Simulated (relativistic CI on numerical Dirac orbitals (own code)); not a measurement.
# Line list: Electric-dipole lines, No LXI

Calculated at this level of theory: Dirac-Coulomb-Breit CI, orbitals from a KLI potential per configuration, model QED (radiative potential, 1s self-energy scaled to tabulated hydrogen-like ionisation energies), unscaled Slater integrals (own radial code, finite nucleus).

Configurations in the expansion (outside the closed core [Ar] 3d10): 4s2 4p6 4d6, 4s2 4p6 4d5 4f, 4s2 4p5 4d7, 4s2 4p5 4d6 4f, 4s 4p6 4d7, 4s 4p6 4d6 4f, 4s2 4p6 4d5 5s, 4s2 4p6 4d4 4f 5s, 4s2 4p6 4d5 5d, 4s2 4p6 4d5 6s, 4s 4p6 4d6 5s, 4p6 4d8, 4p5 4d9, 4p5 4d8 4f, 4s2 4p6 4d4 5s2, 4s2 4p6 4d3 4f 5s2, 4s2 4p5 4d4 4f 5s2, 4s 4p6 4d4 4f 5s2. Double excitations out of closed p, d and f shells are left out; levels of such configurations are missing from the list, as are those of other unlisted configurations, and high levels can miss mixing partners.

```csv
λ vac (nm),Lower,Upper,A (s⁻¹),E lower (eV),E upper (eV)
2.5694,4s2 4p6 4d6 3F_4 [1],4s2 4p6 4d5 4f 3F°_3 [155],3.14e+12,0.000,482.547
2.5760,4s2 4p6 4d6 5D_3 [4],4s2 4p6 4d5 4f 3P°_2 [342],2.89e+12,91.622,572.930
2.5778,4s2 4p6 4d6 5D_4 [5],4s2 4p6 4d5 4f 3F°_4 [341],1.81e+12,91.821,572.790
2.5832,4s2 4p6 4d6 3F_4 [1],4s2 4p6 4d5 4f 3D°_3 [150],1.46e+12,0.000,479.970
2.5833,4s2 4p6 4d6 5D_3 [4],4s2 4p6 4d5 4f 3F°_2 [337],3.36e+12,91.622,571.561
2.5865,4s2 4p6 4d6 3F_4 [1],4s2 4p5 4d7 5F°_4 [148],2.81e+12,0.000,479.349
2.5883,4s2 4p6 4d6 3P_2 [2],4s2 4p6 4d5 4f 3D°_1 [158],5.63e+12,5.369,484.394
2.5916,4s2 4p6 4d6 5D_4 [5],4s2 4p6 4d5 4f 1F°_3 [331],5.10e+12,91.821,570.231
2.5931,4s2 4p6 4d6 3F_4 [1],4s2 4p6 4d5 4f 3F°_4 [145],5.06e+12,0.000,478.128
2.5983,4s2 4p6 4d6 3P_2 [2],4s2 4p6 4d5 4f 3F°_3 [155],3.02e+12,5.369,482.547
2.6003,4s2 4p6 4d6 3F_4 [1],4s2 4p6 4d5 4f 3G°_5 [144],7.04e+11,0.000,476.814
2.6006,4s2 4p6 4d6 3F_4 [1],4s2 4p6 4d5 4f 3F°_4 [143],2.18e+12,0.000,476.757
2.6014,4s2 4p6 4d6 3F_4 [1],4s2 4p6 4d5 4f 3D°_3 [142],4.70e+12,0.000,476.597
2.6042,4s2 4p6 4d6 3P_2 [2],4s2 4p6 4d5 4f 3D°_2 [152],2.09e+12,5.369,481.457
2.6064,4s2 4p6 4d6 3G_5 [7],4s2 4p6 4d5 4f 3F°_4 [341],1.67e+12,97.104,572.790
2.6079,4s2 4p6 4d6 3P_0 [3],4s2 4p6 4d5 4f 3D°_1 [174],6.47e+12,19.322,494.742
2.6093,4s2 4p6 4d6 5D_1 [6],4s2 4p6 4d5 4f 3D°_2 [332],5.97e+12,95.167,570.329
2.6124,4s2 4p6 4d6 3P_2 [2],4s2 4p6 4d5 4f 3D°_3 [150],1.93e+12,5.369,479.970
2.6137,4s2 4p6 4d6 1G_4 [13],4s2 4p6 4d5 4f 1G°_4 [376],2.98e+12,112.806,587.164
2.6144,4s2 4p6 4d6 3D_3 [10],4s2 4p6 4d5 4f 3D°_3 [355],2.90e+12,103.240,577.474
2.6165,4s2 4p6 4d6 3P_2 [2],4s2 4p6 4d5 4f 3D°_2 [147],4.97e+12,5.369,479.227
2.6172,4s2 4p6 4d6 3G_5 [7],4s2 4p6 4d5 4f 3H°_5 [334],4.99e+12,97.104,570.833
2.6174,4s2 4p6 4d6 3H_6 [8],4s2 4p6 4d5 4f 3H°_5 [334],2.61e+12,97.143,570.833
2.6178,4s2 4p6 4d6 3F_3 [14],4s2 4p6 4d5 4f 1G°_4 [376],4.80e+12,113.551,587.164
2.6229,4s2 4p6 4d6 3G_5 [7],4s2 4p6 4d5 4f 3G°_4 [329],1.96e+12,97.104,569.799
2.6285,4s2 4p6 4d6 3G_5 [7],4s2 4p6 4d5 4f 3H°_6 [324],2.13e+12,97.104,568.804
2.6287,4s2 4p6 4d6 3H_6 [8],4s2 4p6 4d5 4f 3H°_6 [324],4.52e+12,97.143,568.804
2.6289,4s2 4p6 4d6 5D_3 [4],4s2 4p6 4d5 4f 3D°_3 [307],4.14e+12,91.622,563.250
2.6311,4s2 4p6 4d6 3P_2 [2],4s2 4p6 4d5 4f 3D°_3 [142],3.48e+12,5.369,476.597
2.6341,4s2 4p6 4d6 3F_4 [1],4s2 4p6 4d5 4f 3G°_5 [133],6.22e+12,0.000,470.682
2.6386,4s2 4p6 4d6 1G_4 [13],4s2 4p6 4d5 4f 1H°_5 [365],6.92e+12,112.806,582.692
2.6405,4s2 4p6 4d6 3D_3 [10],4s2 4p6 4d5 4f 3F°_4 [341],4.24e+12,103.240,572.790
2.6415,4s2 4p6 4d6 5D_3 [4],4s2 4p6 4d5 4f 5F°_4 [300],3.33e+12,91.622,560.985
2.6427,4s2 4p6 4d6 5D_4 [5],4s2 4p6 4d5 4f 5F°_4 [300],1.99e+12,91.821,560.985
2.6441,4s2 4p6 4d6 3F_2 [9],4s2 4p6 4d5 4f 1F°_3 [336],2.78e+12,102.130,571.043
2.6462,4s2 4p6 4d6 3H_6 [8],4s2 4p6 4d5 4f 3I°_7 [314],6.92e+12,97.143,565.676
2.6484,4s2 4p6 4d6 5D_4 [5],4s2 4p6 4d5 4f 5F°_5 [296],3.77e+12,91.821,559.976
2.6505,4s2 4p6 4d6 5D_4 [5],4s2 4p6 4d5 4f 3G°_5 [295],1.34e+12,91.821,559.600
2.6508,4s2 4p6 4d6 3P_0 [11],4s2 4p6 4d5 4f 3D°_1 [349],5.51e+12,108.462,576.193
2.6630,4s2 4p6 4d6 3D_3 [10],4s2 4p6 4d5 4f 3G°_4 [325],1.74e+12,103.240,568.813
2.6698,4s2 4p6 4d6 3G_5 [7],4s2 4p6 4d5 4f 3H°_6 [303],4.22e+12,97.104,561.506
2.6700,4s2 4p6 4d6 3H_6 [8],4s2 4p6 4d5 4f 3H°_6 [303],2.11e+12,97.143,561.506
2.6709,4s2 4p6 4d6 1G_4 [13],4s2 4p6 4d5 4f 1G°_4 [350],3.34e+12,112.806,577.008
3.2333,4s2 4p6 4d6 3F_4 [1],4s2 4p5 4d7 3G°_5 [48],5.78e+11,0.000,383.461
3.3122,4s2 4p6 4d6 3H_6 [8],4s2 4p6 4d5 4f 3I°_7 [135],5.89e+11,97.143,471.464
```

Terms are leading LS components. Brackets give the number of a level in order of energy, since labels repeat. The list gives strong lines, with weight on those to low levels, without lines whose two gauges differ by over a factor of 2.5, among the lowest 400 of 8057 levels, so that lines to higher ones, which can be the strongest, are missing. Levels whose partners in the same complex of configurations lie outside the list can be far off, and so can their lines. Rates are taken at the computed energies, electric ones in the length gauge.

At this charge energies of transitions that change n are usually good to better than 1 %, and those within a shell (Δn = 0) to a few per cent.

LS names give the leading component of a level, which can be under half, so a name can repeat, a term be missing and a line seem to break the LS rules.

Time and hardware: the calculation behind this took 9.6 s (wall time) on one thread of Arm Neoverse V2. The host was shared with other jobs.
